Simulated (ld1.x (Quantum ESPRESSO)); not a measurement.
Pu (Z = 94), TM: configuration errors across variants

ld1.x (Quantum ESPRESSO) 7.5 input, shortened:

```
&input
   title='Pu', zed=94., rel=1, dft='BP', iswitch=3,
   config='[Rn] 5f6 6d0 7s2 7p0'
 /
 &inputp
   pseudotype=2, tm=.true., lloc=2,
   nlcc=.true., rcore=0.85
 /
4
7S  1  0   2.00   0.00  2.85  2.85  0.0
7P  2  1   0.00   0.00  4.20  4.20  0.0
5F  4  3   6.00   0.00  1.40  1.40  0.0
6D  3  2   0.00   0.00  3.70  3.70  0.0
 &test
   configts(1)='5f6 6d0 7s2 7p0'
 /
```

All-electron excitation energies from the reference (eV): (1) 5f6 6d0 7s1 7p0 6.514; (2) 5f6 6d0 7s0 7p0 18.304; (3) 5f5 6d0 7s0 7p0 40.046; (4) 5f6 6d1 7s1 7p0 2.586; (5) 5f6 6d0 7s1 7p1 3.061; (6) 5f6 6d0 7s0 7p2 6.352; (7) 5f6 6d1 7s0 7p0 8.727.

Tests that are not counted but printed errors over 1 eV. “wave 7s (bound): rc 2.85 bohr becomes 7s (bound): rc 2.08 bohr”: 5f6 6d1 7s1 7p0 (solver errors, printed error -424 eV); 5f6 6d0 7s1 7p1 (solver errors, printed error -423 eV); 1 more. “wave 7s (bound): rc 2.85 bohr becomes 7s (bound): rc 3.40 bohr”: 5f6 6d0 7s1 7p0 (solver errors, printed error -2.8 eV). “wave 7s (bound): rc 2.85 bohr becomes 7s (bound): rc 3.62 bohr”: 5f6 6d0 7s1 7p0 (pseudo-atom not self-consistent, printed error -49.3 eV).

1 further variants failed, have other tests or too few solved ones, and are left out.

A true bound ghost makes a file unfit for plane-wave use even where its test errors are small: the radial tests pick states by their node count and pass the ghost by. Where a test does run into it, the solver fails or the error is huge.

Errors AE − PS in meV (a dash: test not solved or not reliable):

| change | (1) | (2) | (3) | (4) | (5) | (6) | (7) | bound ghosts |
| --- | --- | --- | --- | --- | --- | --- | --- | --- |
| base | -22 | -104 | -943 | -8.4 | -10 | +1.6 | -30 | s |
| wave 7s (bound): rc 2.85 bohr becomes 7s (bound): rc 2.08 bohr | – | -146 | -1334 | – | – | -63 | -114 | s |
| wave 7s (bound): rc 2.85 bohr becomes 7s (bound): rc 2.48 bohr | -28 | -86 | -1107 | -11 | -12 | +10 | -26 | s |
| wave 7s (bound): rc 2.85 bohr becomes 7s (bound): rc 2.74 bohr | -24 | -99 | -984 | -8.3 | -10 | +5.0 | -26 | s |
| wave 7s (bound): rc 2.85 bohr becomes 7s (bound): rc 3.06 bohr | -22 | -107 | -916 | -8.8 | -10 | -0.3 | -33 | s |
| wave 7s (bound): rc 2.85 bohr becomes 7s (bound): rc 3.40 bohr | – | -108 | -892 | -9.4 | -10 | -1.2 | -37 | s |
| wave 7s (bound): rc 2.85 bohr becomes 7s (bound): rc 3.62 bohr | – | -109 | -902 | -9.0 | -10 | -1.5 | -35 | s |
| wave 7s (bound): rc 2.85 bohr becomes 7s (bound): rc 4.28 bohr | -26 | -131 | -1065 | -4.4 | -15 | -16 | -25 | s |

**Question.** Give the same row for: wave 7s (bound): rc 2.85 bohr becomes 7s (bound): rc 3.98 bohr.

**Answer.** -23, -115, -968, -6.9, -12, -5.9, -30; bound ghosts: s.

Timing: 9 timed runs behind this took 2.8 to 4.4 s of wall time each (median 2.9 s), on one thread (processor not recorded).
